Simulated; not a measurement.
All-electron atom: Tb V in [Xe] 4f7 (the NIST ground configuration).

Method: Dirac Kohn-Sham, PBE, spin-unpolarised, spherical densities, finite nucleus; open shells fill j = l - 1/2 first; Fermi nuclear charge, rms radius 5.06 fm; computed with a radial shooting solver on a logarithmic mesh with Libxc functionals.

Energy parts (hartree):
part                       energy
total                 -11714.8483
kinetic                12811.0517
electron-nucleus      -28720.7512
Hartree                 4450.2315
exchange-correlation    -255.3803

Orbitals (lengths in bohr, moments of r in powers of bohr; <r^-3> diverges for s and p1/2):
| orbital | occ. | eigenvalue (hartree) | <r> | <r^4> | <r^-3> | <1/r> |
|---|---|---|---|---|---|---|
| 1s1/2 | 2 | -1905.369 | 0.02151 | 1.064e-06 | - | 73.09 |
| 2s1/2 | 2 | -317.3386 | 0.09097 | 0.0001676 | - | 17.47 |
| 2p1/2 | 2 | -301.6761 | 0.07590 | 0.0001034 | - | 17.45 |
| 2p3/2 | 4 | -274.2442 | 0.08285 | 0.0001371 | 10440 | 15.35 |
| 3s1/2 | 2 | -71.96938 | 0.2390 | 0.006469 | - | 6.376 |
| 3p1/2 | 2 | -65.15518 | 0.2286 | 0.005863 | - | 6.292 |
| 3p3/2 | 4 | -59.49379 | 0.2418 | 0.007236 | 2229 | 5.759 |
| 3d3/2 | 4 | -47.74707 | 0.2141 | 0.005200 | 375.7 | 5.638 |
| 3d5/2 | 6 | -46.51248 | 0.2182 | 0.005550 | 332.7 | 5.506 |
| 4s1/2 | 2 | -15.84366 | 0.5401 | 0.1576 | - | 2.671 |
| 4p1/2 | 2 | -13.16910 | 0.5509 | 0.1782 | - | 2.565 |
| 4p3/2 | 4 | -11.89808 | 0.5805 | 0.2193 | 501.7 | 2.385 |
| 4d3/2 | 4 | -7.48687 | 0.6125 | 0.3062 | 72.31 | 2.170 |
| 4d5/2 | 6 | -7.25529 | 0.6228 | 0.3272 | 63.12 | 2.125 |
| 5s1/2 | 2 | -3.41653 | 1.270 | 4.729 | - | 1.053 |
| 5p1/2 | 2 | -2.64308 | 1.395 | 7.122 | - | 0.9474 |
| 5p3/2 | 4 | -2.44805 | 1.472 | 8.821 | 76.62 | 0.8877 |
| 4f5/2 | 6 | -2.00651 | 0.7777 | 1.359 | 9.684 | 1.642 |
| 4f7/2 | 1 | -1.97296 | 0.7863 | 1.425 | 9.351 | 1.625 |

The highest occupied level is 4f7/2 at -53.687 eV. Summed over all electrons, <r^2> = 31.57 bohr^2, which gives a Langevin (diamagnetic) susceptibility term of -25 x 10^-6 cm^3/mol. The density falls to 0.001 e/bohr^3 at r = 3.07 bohr.

Cost: the run behind this took 0.14 s of wall time on one thread (processor not recorded).
